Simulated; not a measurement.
Pm3+, 58 electrons, occupied as [Xe] 4f4 (the NIST ground configuration). Calculated with a radial shooting solver on a logarithmic mesh with Libxc functionals: scalar-relativistic Kohn-Sham, Wu-Cohen GGA, spin-polarised, spherical densities, finite nucleus; open shells are filled with parallel spins first (spin-orbit coupling, left out, can overturn this in heavy ions); Fermi nuclear charge, rms radius 4.962 fm.

Normalised radial functions P(r) = r R(r), r in bohr:

r           5s up    5p up  4f down
0.00347    0.1019   0.0072   0.0000
0.004629   0.1213   0.0118   0.0000
0.006173   0.1400   0.0191   0.0000
0.0083     0.1545   0.0309   0.0000
0.01107    0.1582   0.0486   0.0000
0.01476    0.1435   0.0743   0.0001
0.01969    0.1014   0.1093   0.0003
0.02627    0.0257   0.1522   0.0007
0.03503   -0.0794   0.1954   0.0021
0.04672   -0.1895   0.2212   0.0055
0.06232   -0.2527   0.2013   0.0141
0.08312   -0.2035   0.1062   0.0340
0.1109    -0.0112  -0.0661   0.0767
0.1479     0.2476  -0.2521   0.1593
0.1972     0.3696  -0.3171   0.2998
0.263      0.1651  -0.1403   0.5031
0.3508    -0.2821   0.2219   0.7404
0.4679    -0.5471   0.4759   0.9420
0.6241    -0.2542   0.3160   1.0238
0.839      0.4524  -0.2395   0.9473
1.119      0.9534  -0.7645   0.7598
1.493      0.9295  -0.9187   0.5322
1.991      0.5559  -0.6890   0.3190
2.655      0.2042  -0.3353   0.1552
3.541      0.0432  -0.1023   0.0579
4.723      0.0045  -0.0172   0.0145
6.3        0.0002  -0.0013   0.0021

5s up: eigenvalue -70.083 eV, 4 radial nodes at r = 0.0284, 0.112, 0.295, 0.700 bohr, <r> = 1.40 bohr, 90 % of the charge inside 2.00 bohr. 5p up: eigenvalue -49.666 eV, 3 radial nodes at r = 0.100, 0.296, 0.748 bohr, <r> = 1.60 bohr, 90 % of the charge inside 2.32 bohr. 4f down (empty): eigenvalue -29.962 eV, 0 radial nodes, <r> = 0.954 bohr, 90 % of the charge inside 1.64 bohr.

The run behind this took 0.25 s on one thread (processor not recorded).
